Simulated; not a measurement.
System: C$_{3}$H$_{10}$NSi (charge -1, singlet). It need not be the lowest isomer of its formula. Whether it binds its extra electron was not tested at this geometry. 
Coordinates optimised at B3LYP-D3(BJ)/def2-TZVP:
```xyz
15

C      1.7389    -0.0897    -0.5728
Si    -0.0007     0.0478     0.2001
C     -0.9222     1.2774    -0.9691
C     -0.8434    -1.6229    -0.2759
N      0.1417     0.4341     1.8005
H      2.2750     0.8579    -0.4660
H      2.3216    -0.8577    -0.0560
H      1.7025    -0.3451    -1.6376
H     -0.9051     0.9637    -2.0206
H     -0.4684     2.2713    -0.9022
H     -1.9713     1.3771    -0.6686
H     -0.8296    -1.8177    -1.3558
H     -1.8896    -1.6298     0.0500
H     -0.3400    -2.4545     0.2272
H     -0.7174     0.5379     2.3325
```
Charge -1, spin multiplicity 1.

Basis-set convergence of Hartree-Fock and CCSD(T) correlation energies (hartree) with the program. Valence correlation only, unless marked. Spin-orbit coupling is left out. No relativistic terms. This anion needs diffuse functions, which these sets lack.

```tsv
basis	functions	E(HF)	E(corr, CCSD(T))
cc-pV(D+d)Z	129	-462.81982	-0.81488
cc-pV(T+d)Z	299	-462.90136	-0.99021
cc-pV(Q+d)Z	584	[?]	[?]
```

Question: Complete the blanks.

Answer: 
- cc-pV(Q+d)Z, E(HF): -462.92051
- cc-pV(Q+d)Z, E(corr, CCSD(T)): -1.04385
